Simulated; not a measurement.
[Cu(CN)2F2]2- (CuC₂N₂F₂²⁻), relaxed as a doublet with UKS B3LYP-D4/def2-SVPD, starting from the GFN2-xTB (ALPB water) geometry. Force threshold 0.02 eV/Å.

A multiply charged anion in the gas phase is held together partly by the finite basis. The highest occupied level of the charge -2 doublet lies above zero (up to 1.09 eV). Energy differences disagree on whether the electron is bound (positive means bound): 0.93 eV (vertical, to the charge -1 singlet, at PBE0-D4/def2-TZVPD), but -0.10 eV at PBE-D4/def2-TZVPD. The relaxation made no stability test and no search for a lower SCF solution. No other spin state of charge -2 was run.

Start:

Cartesian coordinates in Å:
```
Cu 0.469 0.007 0.097
C -0.670 1.426 -0.183
N -1.379 2.323 -0.349
C -0.608 -1.461 -0.176
N -1.293 -2.382 -0.306
F 1.366 -0.113 1.817
F 2.115 0.201 -0.900
```

Problem. Estimate the energy that the relaxation releases and the steps that it takes.

Solution. 51.4 kJ/mol, in 9 steps; 76 s on 4 threads of Arm Neoverse N1 on a shared host. No frequencies were taken in this run, so the end may be a saddle point.

Problem. Does the start keep its bonding?

Solution. By distances, no bond broke or formed. The bond that changes most is Cu1–C2, from 1.84 to 2.04 Å (atoms count from 1).

Problem. Predict the relaxed structure.

Solution. 
| atom | x (Å) | y (Å) | z (Å) |
| --- | --- | --- | --- |
| Cu1 | 0.590 | 0.013 | 0.155 |
| C2 | -0.677 | 1.511 | -0.393 |
| N3 | -1.417 | 2.382 | -0.644 |
| C4 | -0.721 | -1.542 | 0.025 |
| N5 | -1.453 | -2.445 | -0.110 |
| F6 | 1.537 | -0.688 | 1.693 |
| F7 | 2.141 | 0.769 | -0.726 |
Bond lengths: 2 × C–Cu 2.04 Å; 2 × C–N 1.17 Å; 2 × Cu–F 1.94 Å.
